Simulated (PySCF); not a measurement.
AuCl3(NCMe), C₂H₃AuCl₃N (singlet state).
Structure used (PBE0-D3(BJ)/def2-SVP), in Å, numbered top down from 1:
```
atom  x, y, z in Å
Au1    0.006    2.256   -0.024
Cl2    2.318    2.231    0.037
Cl3   -0.016    4.508   -0.026
Cl4   -2.305    2.191   -0.095
N5     0.021    0.227   -0.014
C6     0.023   -0.922    0.003
C7     0.020   -2.366    0.027
H8    -0.084   -2.751   -0.998
H9    -0.822   -2.722    0.636
H10    0.964   -2.729    0.458
```

The calculation used PBE0-D3(BJ)/def2-SVP geometry optimisation, gas phase, def2 core potentials past Kr (PySCF).

Masses are those of the commonest isotopes; rigid-rotor values at the optimised geometry. 

(1) Give the principal moments of inertia and the rotational constants in cm⁻¹.

(2) Classify the top.

(3) What does the inertial defect say?

(4) Give the other two planar moments, Paa and Pbb, and the rms extents of the mass along the axes.

(5) Where do the levels up to J = 5 lie, in MHz?

(6) Predict some low-J microwave lines.

Results:

(1) Ia = 377.32, Ib = 678.50, Ic = 1052.55 u·Å²; 505379 MHz·u·Å²/I gives 1339, 744.8 and 480.1 MHz, that is A = 0.04468, B = 0.02485, C = 0.01602 cm⁻¹.

(2) An asymmetric top; Ray's κ = -0.384.

(3) Not planar: Δ = Ic − Ia − Ib = -3.27 u·Å². For a rigid frame Δ = −2 Σ m c², so Σ m c² = 1.63 u·Å² lies off the ab plane: 1.62 from hydrogen and 0.01 from heavier atoms. The atom farthest from that plane is 1.01 Å away.

(4) Paa = Σ m a² = (Ib + Ic − Ia)/2 = 676.87 and Pbb = Σ m b² = (Ia + Ic − Ib)/2 = 375.68 u·Å². With the mass M = 342.90 u, the rms extents √(P/M) along a, b and c are 1.40, 1.05, 0.07 Å.

(5) Above 0(0,0):
J = 1: 1(0,1) 1225, 1(1,1) 1820, 1(1,0) 2084
J = 2: 2(0,2) 3604, 2(1,2) 4005, 2(1,1) 4799, 2(2,1) 6583, 2(2,0) 6653
J = 3: 3(0,3) 7025, 3(1,3) 7243, 3(1,2) 8819, 3(2,2) 10258, 3(2,1) 10583, 3(3,1) 13932, 3(3,0) 13944
J = 4: 4(0,4) 11402, 4(1,4) 11502, 4(1,3) 14067, 4(2,3) 15102, 4(2,2) 15948, 4(3,2) 18943, 4(3,1) 19026, 4(4,1) 23936, 4(4,0) 23938
J = 5: 5(0,5) 16713, 5(1,5) 16754, 5(1,4) 20425, 5(2,4) 21071, 5(2,3) 22717, 5(3,3) 25211, 5(3,2) 25511, 5(4,2) 30217, 5(4,1) 30232, 5(5,1) 36616, 5(5,0) 36616
Those of J = 1 are B + C, A + C and A + B.

(6) The dipole components are |μa| = 10.15 D, |μb| = 0.02 D, |μc| = 0.03 D. Intensities carry the squares of the components, which stand as 1.00 : 0.00 : 0.00 (a : b : c). Some lines, for components of 0.1 D or more:

| type | branch | J(Ka,Kc) | MHz | lower level (cm⁻¹) |
| --- | --- | --- | --- | --- |
| a | Q | 2(1,1) ← 2(1,2) | 794 | 0.134 |
| a | R | 1(0,1) ← 0(0,0) | 1225 | 0.000 |
| a | R | 2(1,2) ← 1(1,1) | 2185 | 0.061 |
| a | R | 2(0,2) ← 1(0,1) | 2379 | 0.041 |
| a | R | 2(1,1) ← 1(1,0) | 2715 | 0.070 |

PBE0-D3(BJ)/def2-SVP frequencies: not computed here. No vibrational averaging or centrifugal distortion is included, and the geometry carries the error of its method. A rigid rotor knows nothing of internal rotation, which can split or shift real lines. Quadrupole hyperfine structure (14N, 35Cl) is left out.

Time: 2.1 min of wall time; peak memory 0.57 GiB. Hardware: one thread, Arm Neoverse V2 (aarch64), shared host with 96 logical CPUs at a one-minute load of 58. That covers the optimisation of the geometry.
